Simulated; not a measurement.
Frontier orbitals of `C=N[SiH2]Cl`.

```xyz
8

C     0.270    0.854   -1.243
N    -0.321    0.815   -0.135
Si   -0.332   -0.468    1.014
Cl    0.788   -2.099    0.419
H     0.886    0.034   -1.638
H     0.189    1.743   -1.878
H     0.247    0.040    2.275
H    -1.728   -0.919    1.187
```

The species carries charge 0 and has multiplicity 1. All single points use the PBE0-D4/def2-TZVP geometry. It is one conformer, not always the lowest. Basis def2-TZVPP.

```tsv
functional	HOMO (eV)	LUMO (eV)	gap (eV)
PBE	-6.20	-2.40	3.80
BLYP	-6.09	-2.25	3.84
r2SCAN	-6.47	-2.18	4.29
B97M-V	-6.62	-2.10	4.52
PBE0	-7.59	-1.27	6.32
B3LYP	-7.36	-1.52	5.84
r2SCANh	-6.99	-1.77	5.22
r2SCAN0	-7.78	-1.15	6.63
HSE06 (plane-wave form)	-7.18	-1.66	5.52
BHLYP	-8.93	-0.05	8.88
LC-ωPBE	-10.33	1.17	11.50
ωB97M-V	-9.90	0.97	10.87
```

Against PBE, PBE0 changes HOMO and LUMO by −1.39 and +1.12 eV, ωB97M-V by −3.71 and +3.37 eV. A gap of 3.80 eV thus becomes 10.88 eV for the same molecule, so an orbital gap means little without its functional. A positive LUMO is unbound and depends on the basis.

B3LYP here is the variant with VWN-RPA as its local correlation; programs differ in this. LC-ωPBE has ω = 0.4 bohr⁻¹.

Wall times of runs on this molecule (8 atoms): LC-wPBE/def2-TZVPP single point, 3 s; PBE0-D4/def2-TZVPP single point, 3.5 s; B97M-V/def2-TZVPP single point, 12 s; wB97M-V/def2-TZVPP single point, 14 s; PBE0-D4/def2-TZVP relaxation, 37 s; PBE0-D4/def2-TZVP vibrational analysis, 2 min. They ran on 2 threads of Arm Neoverse V1. The hosts were shared, and the program was a development build.
